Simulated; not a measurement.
Results of a calculation; reference values are marked as such.
The terbium ion Tb2+, 63 electrons, occupied as [Xe] 4f9 (the NIST ground configuration). Code: a radial shooting solver on a logarithmic mesh with Libxc functionals. Model: scalar-relativistic Kohn-Sham, exchange-only LDA, spin-polarised, spherical densities, point nucleus; open shells are filled with parallel spins first (spin-orbit coupling, left out, can overturn this in heavy ions).

Local quantities along the radius. ELF = 1/(1 + alpha^2) is the electron localisation function; alpha = (tau - tau_W)/tau_unif compares the Pauli kinetic energy density with that of the uniform gas (summed over spins); s = |grad rho|/(2 (3 pi^2)^(1/3) rho^(4/3)) is the reduced gradient; 4 pi r^2 rho is in e/bohr. tau is taken from the large components.

r (bohr),ELF,alpha,s,4 pi r^2 rho
0.0007718,0.999,0.02360,0.9815,2.871
0.001021,0.999,0.02386,0.8405,4.550
0.001351,0.999,0.02470,0.7354,7.133
0.001788,0.999,0.02632,0.6588,11.03
0.002366,0.999,0.02906,0.6055,16.74
0.00313,0.999,0.03354,0.5717,24.80
0.004141,0.998,0.04087,0.5553,35.57
0.00548,0.997,0.05335,0.5553,48.90
0.00725,0.994,0.07585,0.5721,63.63
0.009593,0.986,0.1198,0.6068,77.12
0.01269,0.956,0.2142,0.6582,85.61
0.01666,0.849,0.4215,0.7106,86.26
0.02204,0.569,0.8696,0.7116,80.60
0.02917,0.341,1.391,0.5586,76.86
0.03859,0.399,1.228,0.3345,85.55
0.05106,0.645,0.7426,0.2881,105.2
0.06756,0.743,0.5884,0.3892,115.6
0.08939,0.567,0.8742,0.4921,102.0
0.1183,0.340,1.394,0.3662,87.04
0.1565,0.543,0.9181,0.2164,96.74
0.2071,0.741,0.5907,0.3672,98.70
0.274,0.496,1.007,0.5933,64.64
0.3625,0.248,1.740,0.2991,43.82
0.4796,0.655,0.7258,0.2111,51.82
0.6346,0.683,0.6805,0.4524,43.40
0.8397,0.400,1.225,0.6184,23.25
1.111,0.374,1.293,0.5167,13.57
1.47,0.599,0.8177,0.6261,8.933
1.945,0.545,0.9135,1.063,4.130
2.574,0.201,1.997,2.047,1.113
3.405,0.015,8.199,4.535,0.1639
4.505,0.000,57.26,11.21,0.01355

On this mesh the ELF has minima near r = 0.034, 0.12, 0.36, 0.96 bohr, which separate the shells, and maxima near 0.068 (0.74), 0.21 (0.74), 0.55 (0.72), 1.7 (0.62).

Run time: the run behind this took 0.3 s (wall time) on one thread (processor not recorded).
